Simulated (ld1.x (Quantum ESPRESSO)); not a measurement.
**bromine (Br): what ld1.x (Quantum ESPRESSO) 7.5 does with a changed input**

Command:

```bash
ld1.x < Br.in > Br.out
```

Input:

```
&input
   title='Br', zed=35., rel=1, dft='PZ', iswitch=3,
   config='[Ar] 3d10 4s2 4p5',
   nld=3, rlderiv=1.80, eminld=-7.0, emaxld=5.0, deld=0.02
 /
 &inputp
   pseudotype=2, tm=.false., rho0=0.02, lloc=0,
   nlcc=.false.,
   file_pseudopw='Br.UPF', file_wfcaegen='ae.wfc', file_wfcncgen='nc.wfc', file_beta='beta', file_chi='chi'
 /
3
4P  2  1   5.00   0.00  1.65  1.65  0.0
3D  3  2  10.00   0.00  1.10  1.10  0.0
6S  1  0   2.00   0.00  1.05  1.05  0.0
 &test
   configts(1)='3d10 4s2 4p5'
 /
```

Output:

```
Program LD1 v.7.5

 %%%%%%%%%%%%%%%%%%%%%%%%%%%%%%%%%%%%%%%%%%%%%%%%%%%%%%%%%%%%%%%%%%%%%%%%%%%%%%
     Error in routine ld1_setup (3):
     no all electron for this ps
 %%%%%%%%%%%%%%%%%%%%%%%%%%%%%%%%%%%%%%%%%%%%%%%%%%%%%%%%%%%%%%%%%%%%%%%%%%%%%%

     stopping ...
```

**Question.** This input was made by a single change from one that runs to its end. What was changed?

**Answer.** The change: label 4S replaced by a shell that config does not hold. The program refuses the input: "ld1_setup: no all electron for this ps".
